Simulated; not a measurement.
PBE against PBE0 for [C3H9OSi]+, multiplicity 1. Each level is taken at its own relaxed geometries (where no basis is named, def2-TZVP; DFT functionals carry a dispersion term only where D3 is named).

The structure compared is the lowest at PBE0 among those that both levels reach and that pass the checks made (modes over 15 cm⁻¹, clear bonding, no singlet with degenerate open orbitals and, where defined, T1 under 0.022 for singlets or 0.03 for open shells and <S²> within 0.1 of the pure value). Its geometry at PBE0:

```xyz
14

C      2.1791    -0.8826     0.1367
O      1.2189     0.1792     0.2405
Si    -0.3306     0.3388     0.0319
C     -0.9818     2.0076     0.3312
C     -1.3363    -1.0934    -0.4801
H      1.7037    -1.8165    -0.1646
H      2.6504    -0.9950     1.1111
H      2.9221    -0.5820    -0.5994
H     -1.4999     2.3663    -0.5650
H     -1.7248     1.9715     1.1359
H     -0.1848     2.7017     0.5993
H     -1.0310    -1.4277    -1.4779
H     -2.3967    -0.8351    -0.5061
H     -1.1882    -1.9328     0.2066
```
Charge +1, spin multiplicity 1.

```json
[
 {"quantity": "mean C–H bond (Å)", "PBE": "1.099", "PBE0": "1.092", "PBE − PBE0": "+0.007"},
 {"quantity": "mean C–Si bond (Å)", "PBE": "1.832", "PBE0": "1.820", "PBE − PBE0": "+0.012"},
 {"quantity": "mean O–C bond (Å)", "PBE": "1.453", "PBE0": "1.435", "PBE − PBE0": "+0.018"},
 {"quantity": "mean O–Si bond (Å)", "PBE": "1.592", "PBE0": "1.572", "PBE − PBE0": "+0.021"},
 {"quantity": "highest mode (cm⁻¹)", "PBE": "3100", "PBE0": "3187", "PBE − PBE0": "-87"},
 {"quantity": "harmonic zero-point energy (kcal/mol)", "PBE": "70.72", "PBE0": "72.87", "PBE − PBE0": "-2.15"}
]
```

The ab initio and DFT runs are restricted. Only some starts were tried; other isomers or loose complexes may lie lower. Modes are matched by rank, not by symmetry. 

PBE0 is itself an approximate functional, so these are differences between two approximations. Differences are taken before rounding.
Bonds are judged by distance (1.2 times the sum of covalent radii, 1.32 for bridging hydrogen, 1.5 where pieces are held stiffly; atoms across a flat four-ring of two O, N, S or halogen bridges, and doubly bridged s-block atoms, are not joined).
